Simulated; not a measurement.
Someone meant to run the program with WB97X/3-21G on C6H7O, charge +1, singlet, geometry from GFN2-xTB.

Here is a job for the program.
Input:
```yaml
crystal:
  periodic: [false, false, false]
  atoms:
    - {symbol: O, position_ang: [2.27757617, -0.23424766, 0.28615098]}
    - {symbol: C, position_ang: [0.82176425, -0.08647593, 0.08668487]}
    - {symbol: C, position_ang: [0.31686116, 1.17905325, -0.12066387]}
    - {symbol: C, position_ang: [-1.05765118, 1.31447992, -0.25361627]}
    - {symbol: C, position_ang: [-1.87756067, 0.19965871, -0.18047056]}
    - {symbol: C, position_ang: [-1.33706478, -1.05940142, 0.02703842]}
    - {symbol: C, position_ang: [0.03501077, -1.21553088, 0.16243842]}
    - {symbol: H, position_ang: [2.57745255, -1.12855870, 0.01487677]}
    - {symbol: H, position_ang: [2.76684914, 0.48054347, -0.17536107]}
    - {symbol: H, position_ang: [0.96290753, 2.04205751, -0.17017017]}
    - {symbol: H, position_ang: [-1.47975444, 2.29307719, -0.41500546]}
    - {symbol: H, position_ang: [-2.94457684, 0.31276722, -0.28605458]}
    - {symbol: H, position_ang: [-1.97628940, -1.92545432, 0.08373498]}
    - {symbol: H, position_ang: [0.16390098, -1.50821748, 0.21279860]}
basis:
  gaussian:
    orbitals: 3-21G.json
hamiltonian:
  xc: {name: wB97X}
total_charge: 1
```
The basis file holds 3-21G in the JSON format of the Basis Set Exchange.

It wrote (shortened):

```
Functional definition: wB97X
1002 factors; integrals over basis functions are off by at most 9.3e-4 eV
349 factors; integrals over basis functions are off by at most 4.3e-6 eV
mean field evaluation 1: about -8233.7130 eV, gradient 7.0e1 eV
mean field evaluation 2: about -8238.3594 eV, gradient 5.4e1 eV
mean field evaluation 4: about -8245.0802 eV, gradient 2.8e0 eV
mean field evaluation 8: about -8245.1802 eV, gradient 2.4e-1 eV
mean field evaluation 16: about -8245.1808 eV, gradient 5.1e-4 eV
mean field -8245.18078466 eV, -303.0048050522 hartree, gradient 5.3e-5 eV, S^2 0.000000; 0 other end points of the search recorded, 0 dependent functions left out
reference -8245.18076560 eV, -303.0048043516 hartree; 25, 25 occupied and 52, 52 virtual orbitals, 1002 factors
Total energy: -8245.18076560 eV, -303.0048043516 hartree
```

Task: What went wrong, and how is it mended?

Result: Two atoms were placed far too close. The run ends without an error, but with the wrong result: -303.00480 Eh against -305.99124 Eh for the correct input (2.99 Eh). Mend: move them back to a bonding distance.
Input:
```diff
-    - {symbol: H, position_ang: [0.16390098, -1.50821748, 0.21279860]}
+    - {symbol: H, position_ang: [0.46464481, -2.19115289, 0.33030570]}
 basis:
```
